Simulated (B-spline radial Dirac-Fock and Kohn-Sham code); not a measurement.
How the binding energies of No⁸⁺ add up

System: No⁸⁺, configuration [Rn] 5f8; nuclear rms radius 5.8989 fm (A = 259).

The computed values come from a radial atomic solver: multi-electron Dirac-Fock with separately optimised hole states, Breit and Lamb-shift corrections added in first order. Correlation and solid-state effects are left out. Energies are counted from the vacuum level.

All terms are in eV, carry their sign (relaxation lowers the binding energy) and add up to the binding energy; ⟨r⟩ is the mean radius of the orbital in the initial state.

```
  subshell  −ε (Koopmans)  relaxation    Gaunt  retardation  self-energy  vacuum polarisation  binding energy  ⟨r⟩ (bohr)
    K (1s)       150528.3     -112.92  -768.56        74.98      -527.32               155.25        149349.7       0.012
   L1 (2s)        29607.1      -66.20   -99.36         8.10       -93.08                26.99         29383.5       0.048
L2 (2p1/2)        28641.5      -72.99  -165.61        14.11       -13.64                 4.68         28408.1       0.038
L3 (2p3/2)        22150.2      -64.35   -98.21        24.89        -8.66                -0.75         22003.1       0.050
   M1 (3s)         7910.5      -36.91   -20.70         1.79       -21.85                 6.43          7839.3       0.125
M2 (3p1/2)         7466.7      -38.85   -33.92         2.27        -3.80                 1.24          7393.6       0.117
M3 (3p3/2)         5918.1      -34.12   -19.54         5.23        -2.41                -0.24          5867.0       0.138
M4 (3d3/2)         5235.9      -38.28   -14.92         1.53         1.25                -0.27          5185.2       0.118
M5 (3d5/2)         4945.2      -36.82   -10.57         1.66         0.55                -0.25          4899.8       0.124
   N1 (4s)         2282.9      -16.82    -5.08         0.44        -6.03                 1.79          2257.2       0.270
N2 (4p1/2)         2074.7      -17.13    -8.40         0.52        -0.93                 0.33          2049.1       0.267
N3 (4p3/2)         1645.6      -14.70    -4.33         1.31        -0.57                -0.09          1627.2       0.305
N4 (4d3/2)         1319.6      -15.23    -2.67         0.22         0.40                -0.09          1302.2       0.298
N5 (4d5/2)         1243.9      -14.55    -1.59         0.27         0.22                -0.08          1228.2       0.309
N6 (4f5/2)          814.6      -15.89    -0.15        -0.12         0.38                -0.07           798.8       0.291
N7 (4f7/2)          793.6      -15.52     0.35        -0.11         0.31                -0.07           778.6       0.297
   O1 (5s)          652.8       -6.14    -1.23         0.10        -1.63                 0.49           644.4       0.548
O2 (5p1/2)          563.1       -5.90    -2.00         0.10        -0.20                 0.08           555.2       0.563
O3 (5p3/2)          449.7       -4.68    -0.91         0.32        -0.11                -0.03           444.3       0.639
O4 (5d3/2)          314.9       -4.12    -0.39         0.02         0.13                -0.03           310.5       0.691
O5 (5d5/2)          297.5       -3.80    -0.15         0.04         0.08                -0.03           293.6       0.715
 O6,7 (5f)          145.1       -2.49     0.19        -0.04         0.08                -0.02           142.8       0.886
   P1 (6s)          198.4       -0.98    -0.28         0.02        -0.40                 0.12           196.9       1.130
P2 (6p1/2)          164.8       -0.90    -0.42         0.02        -0.04                 0.02           163.5       1.203
P3 (6p3/2)          139.0       -0.57    -0.18         0.07        -0.01                -0.01           138.3       1.371
```

For the deepest level, K (1s), the Breit terms make up -0.464 % of the binding energy, QED -0.249 % and orbital relaxation -0.076 %.

Going to the tabulated ground configuration of the next ion removes an electron from O6,7 (5f), computed at 142.8 eV. NIST lists 140 ± 2.2 eV as the ionisation energy of this species (theoretical), -2.83 eV from the computed value. Where a p, d or f shell is open in either ion the computed value averages over both j values and all terms, while the table refers to the lowest levels; that difference holds spin-orbit splitting (largest in heavy or highly charged ions), term energies where several electrons share open shells, and correlation, and it can reach 10 % or more.
